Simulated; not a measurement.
Start from `C[CH2][In]([F])[SH]` and change one element to get `CCB(F)S`.

PBE0-D4/def2-TZVP geometries, multiplicity 1. Each molecule was computed in one conformer, which needn't be the lowest.

Elements past krypton have def2 core potentials.

```csv
property,`C[CH2][In]([F])[SH]`
HOMO energy (B3LYP/def2-TZVPP) / eV,-7.38
HOMO–LUMO gap (B3LYP/def2-TZVPP) / eV,5.84
LUMO energy (B3LYP/def2-TZVPP) / eV,-1.55
zero-point energy (PBE0-D4/def2-TZVP) / kJ/mol,198.6
HOMO–LUMO gap (PBE/def2-TZVPP) / eV,4.32
HOMO energy (ωB97M-V/def2-TZVPP) / eV,-9.84
```

(1) What does the change do to each property? (Best estimate.)

Results:

(1) Computed: 
```
                                      property  `CCB(F)S`  shift
           HOMO energy (B3LYP/def2-TZVPP) / eV      -7.78  -0.40
         HOMO–LUMO gap (B3LYP/def2-TZVPP) / eV       7.34   1.50
           LUMO energy (B3LYP/def2-TZVPP) / eV      -0.43   1.12
zero-point energy (PBE0-D4/def2-TZVP) / kJ/mol      216.2   17.6
           HOMO–LUMO gap (PBE/def2-TZVPP) / eV       5.62   1.30
         HOMO energy (ωB97M-V/def2-TZVPP) / eV     -10.22  -0.38
```

With PBE0 the HOMO falls by 0.39 eV and the LUMO rises by 1.02 eV, so the gap widens by about 1.41 eV. PBE moves the HOMO by -0.39 eV and ωB97M-V by -0.38 eV.

B3LYP here is the variant with VWN-RPA as its local correlation; programs differ in this.

Positive LUMOs are unbound, so they and the gaps depend on the basis.

Wall times of runs on species here (11 atoms): PBE0-D4/def2-TZVPP single point (2 runs), 2.4 to 7 s each; B97M-V/def2-TZVPP single point (2 runs), 8 to 19 s each; wB97M-V/def2-TZVPP single point (2 runs), 9 to 25 s each; PBE0-D4/def2-TZVP relaxation (2 runs), 36 s to 4.1 min each; PBE0-D4/def2-TZVP vibrational analysis (2 runs), 2.1 to 6.2 min each. They ran on 4 threads of Arm Neoverse V2 (where recorded). Some hosts were shared, and the program was a development build.
